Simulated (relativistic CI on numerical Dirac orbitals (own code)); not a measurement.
## Level scheme of Cn LXXXI

Method of calculation: Dirac-Coulomb-Breit CI, separate exchange-only KLI orbitals for each configuration, a model potential for QED, unscaled Slater integrals (own radial code, finite nucleus).

Configurations in the expansion (outside the closed core [Ar] 3d10): 4s2 4p2, 4s2 4p 4d, 4s 4p3, 4s2 4d2, 4s2 4p 4f, 4p4, 4s 4p2 4d, 4s2 4f2, 4s 4p2 4f, 4s2 4d 4f, 4p2 4d2, 4s 4p 4d2, 4p2 4f2, 4p3 4d, 4s 4p 4d 4f, 4p3 4f. Levels of other configurations are missing.

```csv
No.,Configuration,Term,J,E (Ry),%,Next component (%),jj configuration (%)
41,4s 4p2 4d,5F,3,175.732,40,35 3F,4s 4p1/2 4p3/2 4d3/2 (99)
42,4s2 4p 4d,3D°,3,176.542,67,31 1F°,4p3/2 4d5/2 (98)
43,4s 4p2 4d,3G,4,176.915,33,27 3F,4s 4p1/2 4p3/2 4d3/2 (98)
44,4s2 4p 4d,1P°,1,177.022,61,27 3P°,4p3/2 4d5/2 (99)
45,4s 4p2 4d,3F,2,177.874,60,13 3P,4s 4p1/2 4p3/2 4d3/2 (96)
46,4s 4p2 4d,1F,3,178.244,27,24 3G,4s 4p1/2 4p3/2 4d3/2 (99)
47,4s 4p2 4d,3D,1,178.408,27,16 1P,4s 4p1/2 4p3/2 4d3/2 (99)
48,4s 4p2 4d,3D,2,178.653,32,21 3P,4s 4p1/2 4p3/2 4d3/2 (95)
49,4s 4p2 4d,3D,1,178.725,34,24 5P,4s 4p1/2 4p3/2 4d3/2 (99)
50,4s 4p2 4d,3F,3,178.732,25,23 3D,4s 4p1/2 4p3/2 4d3/2 (99)
51,4s 4p2 4d,3D,1,180.524,36,27 1P,4s 4p1/2 4p3/2 4d3/2 (99)
52,4s 4p2 4d,3F,2,180.669,29,24 1D,4s 4p1/2 4p3/2 4d3/2 (90)
53,4s 4p2 4d,3P,0,180.855,67,16 1S,4s 4p1/2 4p3/2 4d3/2 (83)
54,4s2 4d2,3F,2,186.182,62,24 1D,4d3/2^2 (89)
55,4s2 4d2,3P,0,187.478,57,33 1S,4d3/2^2 (89)
56,4s 4p2 4d,5D,4,187.554,46,34 5F,4s 4p1/2 4p3/2 4d5/2 (100)
57,4s 4p2 4d,3G,5,188.980,64,35 5F,4s 4p1/2 4p3/2 4d5/2 (99)
58,4s 4p2 4d,3P,2,189.042,35,17 5P,4s 4p1/2 4p3/2 4d5/2 (98)
59,4s 4p2 4d,3F,3,189.799,40,28 5P,4s 4p1/2 4p3/2 4d5/2 (99)
60,4s 4p2 4d,3D,3,190.368,62,13 1F,4s 4p1/2 4p3/2 4d5/2 (99)
61,4s 4p2 4d,3P,1,190.523,32,31 3D,4s 4p1/2 4p3/2 4d5/2 (98)
62,4s 4p2 4d,3F,4,190.678,39,38 1G,4s 4p1/2 4p3/2 4d5/2 (96)
63,4s 4p2 4d,1D,2,190.852,33,22 3P,4s 4p1/2 4p3/2 4d5/2 (97)
64,4s 4p2 4d,3D,3,191.251,43,27 3F,4s 4p1/2 4p3/2 4d5/2 (98)
65,4s 4p2 4d,3F,4,191.523,62,23 3G,4s 4p1/2 4p3/2 4d5/2 (95)
66,4s 4p2 4d,3D,1,191.646,37,30 1P,4s 4p1/2 4p3/2 4d5/2 (96)
67,4s 4p2 4d,3S,1,192.505,29,24 1P,4s 4p1/2 4p3/2 4d5/2 (97)
68,4s 4p2 4d,3P,0,192.536,53,41 1S,4s 4p1/2 4p3/2 4d5/2 (96)
69,4s 4p2 4d,3D,2,192.683,40,26 1D,4s 4p1/2 4p3/2 4d5/2 (95)
70,4s 4p2 4d,1F,3,192.832,45,31 3F,4s 4p1/2 4p3/2 4d5/2 (95)
```

Energies count from the lowest computed level; ° marks odd parity. Filled j subshells are mostly left out of the jj labels.

The mean weight of the leading LS term, summed over parents, in these 30 levels is 44 %, and that of the leading jj configuration (from the same eigenvectors) 96 %, so jj coupling describes them better and the LS labels are nominal.

At this charge energies of transitions that change n are usually good to better than 1 %, and those within a shell (Δn = 0) to a few per cent.

LS names give the leading component of a level, which can be under half, so a name can repeat, a term be missing and a line seem to break the LS rules.

The run behind this needed 0.67 s on one thread (processor not recorded).
